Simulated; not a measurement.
The same redistribution along the group F, Cl, Br.

Program: an electronic-structure code. Geometries: PBE0-D4/def2-TZVP. ΔE: electronic, gas phase. CCSD(T)/CBS adds triple-zeta CCSD(T) − MP2 to the extrapolated MP2 energy (def2 sets, frozen cores). Functionals use def2-TZVPP. For Br outer-core shells are correlated without core-valence functions, which leaves a few kJ/mol of doubt a bond. Scalar relativity is left out up to krypton. Each species was taken in one conformer, which may not be the lowest.

```csv
reaction,B2PLYP (kJ/mol),r2SCAN-D4 (kJ/mol),CCSD(T)/CBS(def2) (kJ/mol)
`F[SiH2][SiH3]` + `BSC=O` → `B[SiH2]F` + `O=CS[SiH3]`,53,56,51
`[SiH3][SiH2]Cl` + `BSC=O` → `B[SiH2]Cl` + `O=CS[SiH3]`,57,60,55
`[SiH3][SiH2]Br` + `BSC=O` → `B[SiH2]Br` + `O=CS[SiH3]`,58,61,56
```

Largest T1 diagnostic: 0.018, for `BSC=O`.

Wall times of runs on species here: PBE0-D4/def2-TZVP vibrational analysis (8 runs), 31 s to 2.9 min each. They ran on 2 threads of various Arm Neoverse and Intel Xeon processors (where recorded). Some shared hosts; development build.
